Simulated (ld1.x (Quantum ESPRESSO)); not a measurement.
Ac (Z = 89) TM: all-electron and pseudo phase curves

ld1.x (Quantum ESPRESSO) 7.5 input, shortened:

```
&input
   title='Ac', zed=89., rel=1, dft='PBE', iswitch=3,
   config='[Rn] 5f-2 6d1 7s2 7p0'
 /
 &inputp
   pseudotype=2, tm=.true., lloc=-2, rcloc=2.10,
   nlcc=.true., new_core_ps=.true., rcore=1.65
 /
4
6S  1  0   2.00   0.00  1.70  1.70  0.0
6P  2  1   6.00   0.00  2.80  2.80  0.0
6D  3  2   1.00   0.00  4.20  4.20  0.0
5F  4  3  -2.00  -0.10  4.35  4.35  0.0
 &test
   configts(1)='6s2 6p6 6d1 7s2 7p0'
 /
```

Occupied shells without a wave of their own: 7s. They enter only through the test configuration that unscreens the potential, and ld1.x also counts them in the model core charge.

The phase is arctan(r·u′/u) with u = r·R(r), unwrapped; energies in Ry, scanned from -5 to 5 Ry. A pole is an energy at which the radial function vanishes at the test radius. The pseudo phase is shifted by a multiple of π to meet the all-electron one at the reference energy, and phase errors are pseudo minus all-electron; the curves can meet again beyond the range given. Levels narrower than the energy grid can be missing from the lists of poles.

Question: For each channel, where are the poles, and over which energies does the pseudopotential scatter like the atom?

Answer:

```csv
channel,radius (bohr),reference energy (Ry),"poles, all-electron","poles, pseudo",unbroken range about the reference energy with phases within 0.05 rad,phase error 1 Ry above the reference energy (rad)
s,4.68,-2.98,"0.21, 3.04","0.24, 3.18",below -0.4,+0.000
p,4.68,-1.48,"-1.46, 0.92, 4.03","-1.46, 0.84, 3.33",below -0.1,-0.003
d,4.68,-0.17,"0.03, 2.14","0.03, 2.04, 4.73",below 0.8,-0.074
f,4.68,-0.10,"0.04, 1.56, 4.13","0.05, 2.00",below 0.0,+0.388
```

ld1.x takes every shell without a wave as core, so the model core holds the 7s electrons as well and exchange and correlation see them twice. This cancels in the reference configuration, but the file is broken for other ones, and its errors say nothing about a proper core correction.

Phases in the p channel:

```tsv
E (Ry)	all-electron	pseudo
-5.00	1.472	1.472
-4.74	1.469	1.469
-4.48	1.466	1.466
-4.22	1.462	1.462
-3.96	1.458	1.458
-3.70	1.454	1.454
-3.44	1.449	1.449
-3.18	1.444	1.444
-2.92	1.437	1.437
-2.66	1.430	1.430
-2.40	1.421	1.421
-2.14	1.409	1.409
-1.88	1.393	1.393
-1.62	1.357	1.357
-1.36	-1.742	-1.742
-1.10	-1.792	-1.792
-0.84	-1.839	-1.840
-0.58	-1.918	-1.920
-0.32	-2.096	-2.104
-0.06	-2.784	-2.847
0.20	-4.160	-4.210
0.46	-4.527	-4.550
0.72	-4.655	-4.674
0.98	-4.728	-4.749
1.24	-4.786	-4.816
1.50	-4.847	-4.903
1.76	-4.938	-5.091
2.02	-5.141	-6.067
2.28	-6.068	-7.439
2.54	-7.359	-7.676
2.80	-7.626	-7.764
3.06	-7.723	-7.815
3.32	-7.776	-7.853
3.58	-7.811	-7.887
3.84	-7.837	-7.925
4.10	-7.860	-7.980
4.36	-7.881	-8.095
4.62	-7.904	-8.634
4.88	-7.930	-10.522
```

Cost: the run behind this took 1.9 s of wall time on one thread (processor not recorded).
